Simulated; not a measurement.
Results of a calculation; reference values are marked as such.
Rn II, configuration [Hg] 6p5. Code: a radial shooting solver on a logarithmic mesh with Libxc functionals. Model: Dirac Kohn-Sham, PBEsol, spin-unpolarised, spherical densities, point nucleus; open shells are shared between the two j in proportion to 2j + 1.

Radial electron density D(r) = 4 pi r^2 rho(r):

```
   r/bohr * D(r) (the largest magnitude, 164, reaches the edge; | marks zero)
  0.00124 |      *
 0.001444 |        *
 0.001681 |          *
 0.001957 |            *
 0.002278 |               *
 0.002652 |                  *
 0.003062 |                     *
 0.003565 |                        *
  0.00415 |                            *
 0.004832 |                                *
 0.005625 |                                   *
 0.006548 |                                      *
 0.007623 |                                         *
 0.008804 |                                          *
  0.01025 |                                          *
  0.01193 |                                          *
  0.01389 |                                        *
  0.01617 |                                      *
  0.01882 |                                     *
  0.02192 |                                      *
  0.02531 |                                        *
  0.02946 |                                           *
   0.0343 |                                                *
  0.03993 |                                                    *
  0.04649 |                                                      *
  0.05412 |                                                    *
    0.063 |                                                *
  0.07276 |                                            *
  0.08471 |                                           *
  0.09861 |                                              *
   0.1148 |                                                  *
   0.1336 |                                                   *
   0.1556 |                                               *
   0.1811 |                                      *
   0.2092 |                               *
   0.2435 |                              *
   0.2835 |                                 *
     0.33 |                                   *
   0.3842 |                                *
   0.4473 |                        *
   0.5207 |                *
   0.6014 |            *
   0.7001 |          *
    0.815 |         *
   0.9488 |       *
    1.105 |     *
    1.286 |   *
    1.497 |  *
    1.729 | *
    2.013 | *
    2.343 |*
    2.728 |*
    3.175 *
    3.697 *
    4.303 *
     4.97 *
    5.786 *
    6.736 *
    7.841 *
```

D(r) has 4 maxima, at r = 0.00993, 0.0465, 0.128, 0.325 bohr, and minima at 0.0199, 0.0820, 0.232 bohr, inside which lie 2.05, 10.97, 30.12 electrons.

Cost: the calculation behind this took 0.25 s of wall time on one thread (processor not recorded).
